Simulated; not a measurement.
The gradient vanishes at this geometry of F2H2O2Si (drawn as O[Si](O)(F)F) (point group Cs).

```xyz
7

O     -1.3710     0.1666     0.6377
Si     0.0000     0.2582    -0.2214
O      1.3710     0.1666     0.6377
F      0.0000     1.6726    -0.9094
F      0.0000    -0.8739    -1.3361
H     -1.7598    -0.6951     0.8090
H      1.7598    -0.6951     0.8090
```
Charge 0, spin multiplicity 1.

Minimum or saddle, according to frozen-core MP2/def2-TZVP, restricted as run?

First-order saddle, 220i cm⁻¹. Modes (cm⁻¹): 220i, 171, 251, 298, 361, 385, 395, 765, 770, 822, 966, 1025 (the lowest ones). The lowest imaginary mode moves mainly H7, H6. Stepping along it and relaxing lowers the energy by 1.69 kcal/mol: the bonds are kept (that point against this one: another conformation, H–O–Si–O torsions 38/167° against 89°), and the point group is then C1 (minimum).
